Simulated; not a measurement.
Values are calculated unless marked as measured or tabulated.
Kinetic energies: the exact non-interacting value of the Kohn-Sham orbitals and orbital-free approximations, in hartree. Species: F5+ [He] 2s2; P [Ne] 3s2 3p3; Pb3+ [Xe] 4f14 5d10 6s1; Cn [Rn] 5f14 6d10 7s2; Mn+ [Ar] 3d5 4s1. Level of theory: non-relativistic Kohn-Sham, exchange-only LDA, spin-polarised, spherical densities, point nucleus (a radial shooting solver on a logarithmic mesh with Libxc functionals). Every spin shell is full or empty, so the densities are truly spherical. Functionals are evaluated on that one density, not self-consistently.

[
 {"functional": "exact", "F5+": "87.0780", "P": "338.889", "Pb3+": "19508.7", "Cn": "40918.2", "Mn+": "1146.36"},
 {"functional": "Thomas-Fermi", "F5+": "77.702", "P": "313.84", "Pb3+": "18616", "Cn": "39227", "Mn+": "1070.4"},
 {"functional": "TF + vW", "F5+": "155.08", "P": "523.31", "Pb3+": "25462", "Cn": "52150", "Mn+": "1674.2"},
 {"functional": "TF + vW/5", "F5+": "93.178", "P": "355.73", "Pb3+": "19985", "Cn": "41812", "Mn+": "1191.1"},
 {"functional": "LC94", "F5+": "86.337", "P": "339.44", "Pb3+": "19513", "Cn": "40934", "Mn+": "1146.1"},
 {"functional": "revAPBEK", "F5+": "87.030", "P": "341.14", "Pb3+": "19544", "Cn": "40986", "Mn+": "1150.4"},
 {"functional": "Pearson", "F5+": "82.792", "P": "333.42", "Pb3+": "19347", "Cn": "40615", "Mn+": "1131.0"},
 {"functional": "LKT", "F5+": "130.73", "P": "444.86", "Pb3+": "22582", "Cn": "46655", "Mn+": "1437.5"},
 {"functional": "PG1", "F5+": "124.46", "P": "424.83", "Pb3+": "21904", "Cn": "45375", "Mn+": "1378.5"},
 {"functional": "Ernzerhof", "F5+": "87.989", "P": "339.29", "Pb3+": "19417", "Cn": "40734", "Mn+": "1142.6"}
]

Time and hardware: 5 timed runs behind this took 0.11 to 0.52 s of wall time each (median 0.22 s), on one thread (processor not recorded).
